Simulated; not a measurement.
All-electron atom: Cm IV in [Rn] 5f6 6d1 (not the ground configuration). Method: scalar-relativistic Kohn-Sham, PBEsol, spin-unpolarised, spherical densities, finite nucleus; Fermi nuclear charge, rms radius 5.8153 fm; computed with a radial shooting solver on a logarithmic mesh with Libxc functionals. Some entries of the table are withheld. Estimate them.

orbital,occ.,eigenvalue (eV),<r^2> (bohr^2),<1/r> (bohr^-1)
1s,2,-128691.4,0.0002318,132.5
2s,2,-24492.24,(1),(2)
2p,6,-20052.93,0.003149,25.51
3s,2,(3),0.02206,11.49
3p,6,-5073.850,0.02405,(4)
3d,10,-4080.136,0.02010,9.117
4s,2,-1668.034,0.1008,5.029
4p,6,-1269.865,0.1190,(5)
4d,10,-892.0722,0.1291,(6)
4f,14,-500.4088,0.1250,3.613
5s,2,-403.2185,0.4199,2.305
5p,6,-277.0896,0.5364,1.977
5d,10,-150.3949,0.7295,1.657
6s,2,-83.5949,1.964,0.9986
6p,6,-52.4651,2.947,0.7971
5f,6,-34.9518,1.610,1.135
6d,1,-24.6507,6.086,0.5451

Answer. 
(1) 2s <r^2> (bohr^2): 0.003443
(2) 2s <1/r> (bohr^-1): 31.28
(3) 3s eigenvalue (eV): -6294.187
(4) 3p <1/r> (bohr^-1): 9.878
(5) 4p <1/r> (bohr^-1): 4.375
(6) 4d <1/r> (bohr^-1): 3.952

Cost: the calculation behind this needed 0.24 s of wall time on one thread (processor not recorded).
